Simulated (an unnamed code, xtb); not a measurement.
# Ranking isomers of C3H8SeSi2

3 gas-phase structures of C3H8SeSi2, from a drawn sample of its isomers (lower ones may exist). Each was relaxed with GFN2-xTB; where two conformers were screened, the lower at r2SCAN-D4/def2-SVP is listed:

A. `CC#C[SiH2][Se][SiH3]`, a singlet
B. `CC1=C[SiH2][Se][SiH2]1`, a singlet
C. `C#C[SiH2][Se][SiH2]C`, a singlet

Make a reasoned guess at their ranking by r2SCAN-D4/def2-SVP single-point energy.

Calculated order at r2SCAN-D4/def2-SVP: B (0.000), C (1.410), A (1.472) eV.

Energies above the lowest of each column, in eV; the last columns are at B3LYP-D3(BJ)/def2-SVP geometries:

```tsv
structure	GFN2-xTB	HF/STO-3G	r2SCAN-D4/def2-SVP	B3LYP-D3(BJ)/def2-SVP	CCSD(T)/def2-SVP + ΔMP2/def2-TZVPP
B	0.000	0.000	0.000	0.000	0.000
C	1.435	1.651	1.410	1.342	1.171
A	0.826	1.764	1.472	1.398	1.351
```

Every level run on B puts it lowest or level with the lowest. Flexible structures stand in one conformer each, not always the lowest. A keeps a small imaginary mode. ΔMP2 is the change of the MP2 energy from the smaller to the larger basis.

Programs: unnamed code, xtb 6.7.1.

Wall time of the runs with 14 atoms in the input: unnamed code (15 runs), 0.26 to 80 s each. They ran on 4 threads of Arm Neoverse V1. Each time covers all that its run computed. The hosts were shared, so the times are rough. The unnamed code was a development build.
